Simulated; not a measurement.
Ru3(CO)12 D3h (Ru3C12O12). The state is a singlet with charge 0. Geometry PBE-D4/def2-SVP, basis def2-TZVP.

```json
{"run": "A", "HOMO (eV)": "-6.43", "LUMO (eV)": "-3.55"}
{"run": "B", "HOMO (eV)": "-8.38", "LUMO (eV)": "0.93"}
{"run": "C", "HOMO (eV)": "-6.23", "LUMO (eV)": "-3.43"}
{"run": "D", "HOMO (eV)": "-6.61", "LUMO (eV)": "-3.53"}
{"run": "E", "HOMO (eV)": "-6.75", "LUMO (eV)": "-3.85"}
{"run": "F", "HOMO (eV)": "-7.22", "LUMO (eV)": "-2.81"}
```

In the def2 sets Ru takes a core potential; there is no spin–orbit coupling. Single mean-field runs in def2-TZVP are fitted with def2-universal-jkfit.

The runs used BLYP, HF, LDA (SPW92), PBE, PBE0, r2SCAN. Estimate which is which.

A PBE (0 % exact exchange); B HF (100 % exact exchange); C BLYP (0 % exact exchange); D r2SCAN (0 % exact exchange); E LDA (SPW92) (0 % exact exchange); F PBE0 (25 % exact exchange). Exact exchange lowers occupied and raises empty levels; among semilocal functionals meta-GGAs tend to open the gap a little, and such runs are hard to tell apart. The gap grows from 2.80 eV (BLYP) to 9.32 eV (HF).

Run times: 6 timed runs behind this (inputs of 27 atoms) needed 11 to 15 s of wall time each (median 13 s), on one NVIDIA H100 GPU, with 2 threads of AMD EPYC 7R13. For example: PBE-D4/def2-TZVP single point, 15 s. The hosts and some GPUs were shared, so the times are rough. The program was a development build.
